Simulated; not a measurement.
Geometry optimisation, UKS PBE/STO-3G.

The input (input.yaml):

```yaml
crystal:
  periodic: [false, false, false]
  atoms:
    - { symbol: O, position_ang: [-0.2455, 1.3605, -1.5552] }
    - { symbol: C, position_ang: [-0.1414, 0.4712, -0.7205] }
    - { symbol: C, position_ang: [0.328, -0.7799, -0.8411] }
    - { symbol: Si, position_ang: [0.2578, -0.988, 0.9508] }
    - { symbol: "N", position_ang: [-0.4708, 0.4961, 0.54] }
    - { symbol: H, position_ang: [-0.842, 2.0996, -1.1415] }
    - { symbol: H, position_ang: [0.7914, -1.3347, -1.6596] }
    - { symbol: H, position_ang: [-0.8442, -1.8816, 1.4382] }
    - { symbol: H, position_ang: [1.3897, -0.7607, 1.8308] }
    - { symbol: H, position_ang: [-0.14, 1.2662, 1.161] }
magnetization:
  spin_polarized: true
basis:
  gaussian: { orbitals: STO-3G }
hamiltonian:
  xc: pbe
relax:
  f_tol: 0.02
  max_steps: 40
```

Command:

```bash
$ dft run input.yaml --threads 1 --pin off --max-ram 2048MiB --backend cpu --events-out ev --progress --plain --runs-dir out
```

Problem. Where does it end, and by what steps?

Solution. It converged. Limits of this set-up: minimal basis. After 8 steps the energy has fallen by 2.683 eV; N5 moved furthest, 0.25 Å. The start is strongly strained (largest force component 10 eV/Å).

```json
{"step": "0", "energy less start (eV)": "0.0000", "largest force component (eV/Å)": "9.890", "accepted": "yes"}
{"step": "1", "energy less start (eV)": "-2.2798", "largest force component (eV/Å)": "2.733", "accepted": "yes"}
{"step": "2", "energy less start (eV)": "-2.5813", "largest force component (eV/Å)": "0.886", "accepted": "yes"}
{"step": "3", "energy less start (eV)": "-2.5420", "largest force component (eV/Å)": "1.294", "accepted": "no"}
{"step": "4", "energy less start (eV)": "-2.6523", "largest force component (eV/Å)": "0.306", "accepted": "yes"}
{"step": "5", "energy less start (eV)": "-2.6681", "largest force component (eV/Å)": "0.420", "accepted": "yes"}
{"step": "6", "energy less start (eV)": "-2.6813", "largest force component (eV/Å)": "0.186", "accepted": "yes"}
{"step": "7", "energy less start (eV)": "-2.6825", "largest force component (eV/Å)": "0.041", "accepted": "yes"}
{"step": "8", "energy less start (eV)": "-2.6827", "largest force component (eV/Å)": "0.017", "accepted": "yes"}
```

```xyz
10
Properties=species:S:1:pos:R:3
O -0.294 1.446 -1.710
C -0.098 0.455 -0.727
C 0.448 -0.802 -0.822
Si 0.188 -1.022 0.983
N -0.632 0.624 0.673
H -0.861 2.140 -1.187
H 0.776 -1.352 -1.709
H -0.720 -2.042 1.499
H 1.344 -0.916 1.872
H -0.068 1.418 1.131
```

Whether the end is a true minimum wasn't checked by a vibrational analysis.

Time of the run: 51 s on 1 thread of Arm Neoverse N1, on a shared host, peak memory 0.16 GiB.
